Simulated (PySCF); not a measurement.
Sr (SMILES [Sr]), singlet (core potentials on Sr). Base run: CAMB3LYP/def2-SVP (PySCF).

Here is a job for PySCF.
```python
from pyscf import gto, scf, dft

mol = gto.Mole()
mol.atom = '''
    Sr    0.00000000    0.00000000    0.00000000
'''
mol.basis = 'def2-svp'
mol.ecp = {'Sr': 'def2-svp'}
mol.verbose = 5
mol.build()

mf = dft.RKS(mol)
mf.xc = 'camb3lyp'
mf.kernel()
```

Variants of this job, named by their change:

| change | ΔE vs base (eV) | <S^2> | SCF cycles |
|---|---|---|---|
| base | 0.00 | 0.000 | 7 |
| charge = 0; multiplicity = 5; reference = restricted open-shell | 25.09 | 6.000 | 16 |
| reference = unrestricted | 0.00 | 0.000 | 7 |
| charge = 1; multiplicity = 4 | 28.42 | 3.751 | 20 |
| charge = 1; multiplicity = 2 | 5.68 | 0.750 | 7 |
| charge = 0; multiplicity = 3 | 2.09 | 2.000 | 10 |
| charge = 1; multiplicity = 2; reference = restricted open-shell | 5.68 | 0.750 | 6 |
| charge = -1; multiplicity = 2; reference = restricted open-shell | 0.47 | 0.750 | 9 |
| charge = 0; multiplicity = 5 | 23.08 | 6.001 | 19 |
| charge = 0; multiplicity = 3; reference = restricted open-shell | 2.09 | 2.000 | 9 |
| charge = 2; multiplicity = 1 | 16.85 | 0.000 | 6 |
| charge = -1; multiplicity = 2 | 0.42 | 0.793 | 10 |

Open shells are given as the SCF converged; they aren't shown to be the lowest states, and a large step between rows can be another state.

All states are at the same geometry, so the differences are vertical. Another spin state of an ion may lie lower. Anions depend strongly on diffuse functions, and one that lies above the neutral species isn't bound at this level. A row whose <S^2> is well above S(S+1) is a mixture of spin states.
